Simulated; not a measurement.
Gas-phase electronic energies from the program, PBE0-D4/def2-TZVP geometries. CBS: MP2 limit from def2 TZ/QZ plus the TZ coupled-cluster correction, frozen cores. DFT in def2-TZVPP. For Se outer-core shells are correlated without core-valence functions, which leaves a few kJ/mol of doubt a bond. Scalar relativity is left out up to krypton. Each species was taken in one conformer, which may not be the lowest.

Reaction (substitution at a C–C bond): `NCC(=O)[SeH]` + `O[SiH3]` → `NCO[SiH3]` + `O=C[SeH]`

`NCC(=O)[SeH]`:

```xyz
10

N    -0.347    1.482   -0.734
C    -0.052    0.096   -0.523
C     0.123   -0.320    0.932
O     0.028    0.424    1.859
Se    0.527   -2.202    1.245
H     0.386    2.064   -0.349
H    -1.199    1.741   -0.252
H    -0.845   -0.529   -0.948
H     0.865   -0.182   -1.054
H     0.515   -2.574   -0.177
```

`O[SiH3]`:

```xyz
6

O     0.944   -0.611   -0.614
Si   -0.376    0.065    0.103
H     1.801   -0.228   -0.425
H    -0.289    0.001    1.588
H    -1.540   -0.720   -0.367
H    -0.540    1.494   -0.284
```

`NCO[SiH3]`:

```xyz
11

N     1.007   -1.392    1.253
C     0.008   -0.829    0.420
O     0.351    0.477   -0.044
Si   -0.619    1.368   -1.027
H     1.161   -0.823    2.075
H     1.887   -1.480    0.760
H    -0.931   -0.773    0.983
H    -0.143   -1.486   -0.444
H    -0.871    0.662   -2.315
H     0.088    2.645   -1.277
H    -1.938    1.630   -0.385
```

`O=C[SeH]`:

```xyz
5

O    -0.911   -0.468    1.455
C    -0.138   -0.255    0.577
Se   -0.608    0.714   -1.023
H     0.916   -0.586    0.587
H     0.739    0.596   -1.596
```

Task: Is it downhill or uphill in electronic energy at CCSD(T)/CBS, and by how much? (Best estimate.)

Result: the program gave: Uphill: ΔE = +58.3 kJ/mol.

Task: What do these levels give: r2SCAN-D4, ωB97X-V, PBE0, MP2/def2-TZVPP, MP2/def2-QZVPP, SCS-MP2/def2-QZVPP? (An estimate is asked.)

Result: Computed: r2SCAN-D4 54.3, ωB97X-V 51.7, PBE0 53.2, MP2/def2-TZVPP 61.0, MP2/def2-QZVPP 63.0, SCS-MP2/def2-QZVPP 56.8 kJ/mol.

Largest T1 diagnostic among the species: 0.015.

From PBE to PBE0 (25 % exact exchange), in def2-TZVPP and without D4, ΔE moves by +4.2 kJ/mol. The D4 term adds +3.3 kJ/mol with B3LYP and +1.7 kJ/mol with PBE0; it sums over pairs of atoms, weighted by their polarisabilities, and B3LYP, whose exchange is more repulsive, gets the larger term.

B3LYP here is the variant with VWN-RPA as its local correlation; programs differ in this.

Wall-clock times of runs on species here (5 to 11 atoms): PBE0-D4/def2-TZVPP single point (4 runs), 1 to 3.5 s each on 2 to 4 threads; r2SCAN-D4/def2-TZVPP single point (4 runs), 2 to 6 s each on 2 to 4 threads; wB97X-V/def2-TZVPP single point (4 runs), 3 to 11 s each on 2 to 4 threads; PBE0-D4/def2-TZVP relaxation (4 runs), 6 to 41 s each on 2 to 4 threads; PBE0-D4/def2-TZVP vibrational analysis (3 runs), 22 s to 2.6 min each on 2 threads; CCSD(T)/def2-TZVPP single point (4 runs), 5.5 s to 7.1 min each on 2 to 4 threads. They ran on various Arm Neoverse processors (where recorded). Some hosts were shared, and the program was a development build.
